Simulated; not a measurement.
`CB([SiH3])Cl` + `CSBO` → `CSBO[SiH3]` + `CBCl`  (cleavage of the Si–B bond)

Computed with an electronic-structure code on PBE0-D4/def2-TZVP structures; ΔE is electronic, products minus reactants. CBS: MP2 limit from def2 TZ/QZ plus the TZ coupled-cluster correction, frozen cores. DFT in def2-TZVPP. Each species was taken in one conformer, which may not be the lowest.

CCSD(T)/CBS gives -25.9 kcal/mol.

(1) Another level gave -24.6 kcal/mol. Which?
A. RPA@PBE/def2-TZVPP
B. CAM-B3LYP/def2-TZVPP
C. r2SCAN-D4/def2-TZVPP
D. PBE0-D4/def2-TZVPP

Largest T1 diagnostic among the species: 0.013.

Results:

(1) C. r2SCAN-D4 -24.6, RPA@PBE/def2-TZVPP -25.7, PBE0-D4 -22.2, CAM-B3LYP -27.0 kcal/mol.

Leaving LDA and LC-ωPBE aside and taking each functional with its dispersion term where it has one, the values, not all of them listed here, spread over 8.2 kcal/mol, from BHLYP-D4 to PBE-D4. At CCSD(T), def2-SVP lies +3.3 kcal/mol from the extrapolated value and def2-TZVPP +0.2 kcal/mol. From PBE to PBE0 (25 % exact exchange), in def2-TZVPP and without D4, ΔE moves by −1.9 kcal/mol.

CCSD(T)/CBS has its own doubt, a few kJ/mol and more with outer-core shells, so smaller differences from it don't rank the levels.

Wall-clock times of runs on species here (7 to 12 atoms): PBE-D4/def2-TZVPP single point (4 runs), 1.8 to 4.9 s each; PBE0-D4/def2-TZVP vibrational analysis (4 runs), 52 s to 7.9 min each. They ran on 2 to 4 threads of Arm Neoverse V1 or Arm Neoverse V2 (where recorded). Some hosts were shared with other jobs. The program was a development build.
